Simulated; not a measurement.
Reaction (redistribution): `C#CB(C)CCl` + `[CH3][GeH]([Cl])[Cl]` → `C#CB(C)C` + `Cl[CH2][GeH]([Cl])[Cl]`

Gas-phase electronic energies from the program, PBE0-D4/def2-TZVP geometries. CCSD(T)/CBS is the MP2 limit (def2-TZVPP, def2-QZVPP) plus CCSD(T) − MP2 in def2-TZVPP, frozen cores. For Ge outer-core shells are correlated without core-valence functions, which leaves a few kJ/mol of doubt a bond. Scalar relativity is left out up to krypton. One conformer a species, not always the lowest.

| species | MP2/def2-TZVPP energy (Eh) |
| --- | --- |
| `C#CB(C)CCl` | -640.11546 |
| `[CH3][GeH]([Cl])[Cl]` | -3035.51953 |
| `C#CB(C)C` | -181.01033 |
| `Cl[CH2][GeH]([Cl])[Cl]` | -3494.61658 |

Q: Work out ΔE.

A: ΔE = (-181.01033) + (-3494.61658) − (-640.11546) − (-3035.51953) = 0.00808 Eh = +21.2 kJ/mol. CCSD(T)/CBS gives +18.8 kJ/mol.

Largest T1 diagnostic among the species: 0.012.

Wall times of runs on species here: CCSD(T)/def2-TZVPP single point (4 runs), 30 s to 4.9 min each. They ran on 4 threads of various AMD EPYC and Arm Neoverse processors (where recorded). Some shared hosts; development build.
